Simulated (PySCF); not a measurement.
PySCF was given this input:
```python
from pyscf import gto, scf, dft

mol = gto.M(
    atom='''
C     0.052941   -0.723578   -0.775682
S    -0.048996   -0.074574    0.808611
C    -0.035316    0.729533   -0.834819
H     0.835951   -1.371669   -1.116288
H     0.827210    1.351631   -1.060041
H    -0.984976    1.177494   -1.098431
''',
    basis='cc-pvtz',
    charge=0,
    spin=1,
    verbose=4,
)

mf = dft.UKS(mol)
mf.xc = 'scan'
mf = mf.density_fit(auxbasis='def2-universal-jkfit')
mf.kernel()
mf.analyze()
```

Question: What does this run give for the total energy, HOMO energy, nuclear repulsion energy, <S^2>, dipole moment, number of basis functions?

Answer: 
```json
{
  "total_energy": "-476.160968 Ha",
  "HOMO energy": "-4.98 eV",
  "nuclear_repulsion_energy": "94.4035 Eh",
  "<S^2>": "0.757",
  "dipole_moment": "1.43 D",
  "number_of_basis_functions": "136"
}
```

These values belong to the state on which the SCF converged, which isn't shown to be the lowest.
